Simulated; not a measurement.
`[CH3][Al]([NH2])[OH]` → `C[O][AlH][NH2]`  (isomerisation)

Gas-phase electronic energies from the program, PBE0-D4/def2-TZVP geometries. CCSD(T)/CBS adds triple-zeta CCSD(T) − MP2 to the extrapolated MP2 energy (def2 sets, frozen cores). This one scheme is used for every species. DFT in def2-TZVPP. One conformer a species, not always the lowest.

CCSD(T)/CBS gives +107.4 kJ/mol.

(1) Another level gave +105.2 kJ/mol. Which?
A. HF/def2-TZVPP
B. r2SCAN-D4/def2-TZVPP
C. BLYP-D4/def2-TZVPP
D. B2PLYP/def2-TZVPP

Largest T1 diagnostic among the species: 0.011.

## Answers

(1) B. r2SCAN-D4 105.2, BLYP-D4 96.3, B2PLYP 100.9, HF/def2-TZVPP 84.6 kJ/mol.

Leaving LDA and LC-ωPBE aside and taking each functional with its dispersion term where it has one, the values, not all of them listed here, spread over 11.2 kJ/mol, from B97M-V to r2SCANh-D4. In def2-TZVPP, CCSD(T) changes the Hartree–Fock value by +18.4 kJ/mol (the triples alone add +1.6 kJ/mol) and MP2 changes it by +25.4 kJ/mol. At CCSD(T), def2-SVP lies −26.8 kJ/mol from the extrapolated value and def2-TZVPP −4.3 kJ/mol.

CCSD(T)/CBS has its own doubt, a few kJ/mol and more with outer-core shells, so smaller differences from it don't rank the levels.

Wall times of runs on species here (10 atoms): BLYP-D4/def2-TZVPP single point (2 runs), 2.2 to 2.9 s each; r2SCANh-D4/def2-TZVPP single point (2 runs), 4.1 to 7.5 s each; B97M-V/def2-TZVPP single point (2 runs), 7 to 17 s each; PBE0-D4/def2-TZVP vibrational analysis, 2.2 min. They ran on 2 threads (processor not recorded). The program was a development build.
